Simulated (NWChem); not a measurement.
```
            SMILES          formula  geometry optimised at
-  ---------------  ---------------  ---------------------
A              CBC            C2H7B          PBE0/def2-SVP
B  [CH3][AlH][CH3]           C2H7Al          PBE0/def2-SVP
C  [CH3][SbH][CH3]           C2H7Sb          PBE0/def2-SVP
D          O[Si]Cl  SiHOCl, singlet          PBE0/def2-SVP
```

Question: Rank by vertical ionisation energy (ΔSCF), lowest first, as NWChem gives it at B3LYP/def2-SVP; def2 core potentials past Kr. Flexible species stand in one conformer each, which need not be the lowest.

Answer: C (8.80 eV), D (9.65 eV), B (9.86 eV), A (11.00 eV)
